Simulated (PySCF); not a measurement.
**3-bromothiophene (Brc1ccsc1, C4H3BrS)**

Geometry:
```
atom   x (Å)   y (Å)   z (Å)
 Br1   2.212  -1.190   1.129
  C2   0.785  -0.263   0.338
  C3  -0.496  -0.840   0.152
  C4  -1.354   0.037  -0.439
  S5  -0.608   1.536  -0.762
  C6   0.879   1.020  -0.108
  H7  -0.753  -1.848   0.445
  H8  -2.389  -0.123  -0.700
  H9   1.737   1.672  -0.081
```

Level of theory: quadratic response CAM-B3LYP/def2-TZVPD first hyperpolarisability, Taylor convention, gas phase in PySCF. Geometry: PBE0-D3(BJ)/def2-TZVP.

The calculation is non-relativistic, which matters for the atoms heavier than Zn.

Task: Give the tensor of the static β(0;0,0) in the axes of these coordinates.

Result: In au, Taylor convention; rows are the first index (the induced dipole):
```
      xx     yy     zz     xy     xz     yz
x  -32.3  +25.2   +2.5  -20.8   -0.5  -15.1
y  -20.8  -31.5  -15.7  +25.2  -15.1  +15.4
z   -0.5  +15.4   +9.1  -15.1   +2.5  -15.7
```
Norm of βᵢ = ⅓ Σⱼ (βᵢⱼⱼ + βⱼᵢⱼ + βⱼⱼᵢ): 72.3 au, hyper-Rayleigh value 34.3 au.

Run time: the PySCF run behind this (9 atoms in its input) needed 55 s of wall time on one thread of Arm Neoverse V2, with a peak memory of 1.2 GiB. The host was shared, so the time is rough.
